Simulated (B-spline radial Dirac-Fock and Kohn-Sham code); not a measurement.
**Binding energies of Bk⁶⁴⁺**

System: berkelium as Bk⁶⁴⁺, configuration [Ar] 3d10 4s2 4p3; nuclear rms radius 5.8153 fm (A = 247).

These are calculated numbers from a radial finite-basis atomic code; the model is Dirac-Fock ΔSCF + Breit + QED. Correlation energy is missing from these numbers. Energies are counted from the vacuum level. Subshells whose hole state is unreliable or did not converge are left out.

All terms are in eV, carry their sign (relaxation lowers the binding energy) and add up to the binding energy; ⟨r⟩ is the mean radius of the orbital in the initial state.

| subshell | −ε (Koopmans) | relaxation | Breit | QED | binding energy | ⟨r⟩ (bohr) |
| --- | --- | --- | --- | --- | --- | --- |
| K (1s) | 136590.2 | -65.10 | -579.44 | -310.06 | 135635.6 | 0.013 |
| L1 (2s) | 29443.9 | -24.18 | -75.53 | -53.40 | 29290.8 | 0.052 |
| L3 (2p3/2) | 23549.1 | -23.41 | -63.64 | -7.41 | 23454.6 | 0.053 |
| M1 (3s) | 10407.1 | -4.87 | -17.15 | -13.03 | ? | 0.133 |
| M3 (3p3/2) | 8787.2 | -4.37 | -13.88 | -2.20 | 8766.8 | 0.143 |
| M4 (3d3/2) | 8207.8 | -6.13 | -12.57 | 0.76 | 8189.9 | 0.123 |
| M5 (3d5/2) | 7964.3 | -5.48 | -8.67 | 0.18 | 7950.4 | 0.128 |
| N1 (4s) | 5043.4 | -0.57 | -5.90 | -4.41 | 5032.5 | 0.266 |
| N2,3 (4p) | 4593.5 | -0.54 | -6.12 | -0.72 | 4586.2 | 0.286 |

Q: Which binding energy belongs in the row of M1 (3s)?

A: 10372.0 eV, the sum of the terms in that row (to rounding).

For the deepest level, K (1s), the Breit terms make up -0.427 % of the binding energy, QED -0.229 % and orbital relaxation -0.048 %.

Spin-orbit splittings: 3d 239.5 eV.

Going to the tabulated ground configuration of the next ion removes an electron from N2,3 (4p), computed at 4586.2 eV. NIST lists 4445 ± 24 eV as the ionisation energy of this species (theoretical), -141.16 eV from the computed value. Where a p, d or f shell is open in either ion the computed value averages over both j values and all terms, while the table refers to the lowest levels; that difference holds spin-orbit splitting (largest in heavy or highly charged ions), term energies where several electrons share open shells, and correlation, and it can reach 10 % or more.
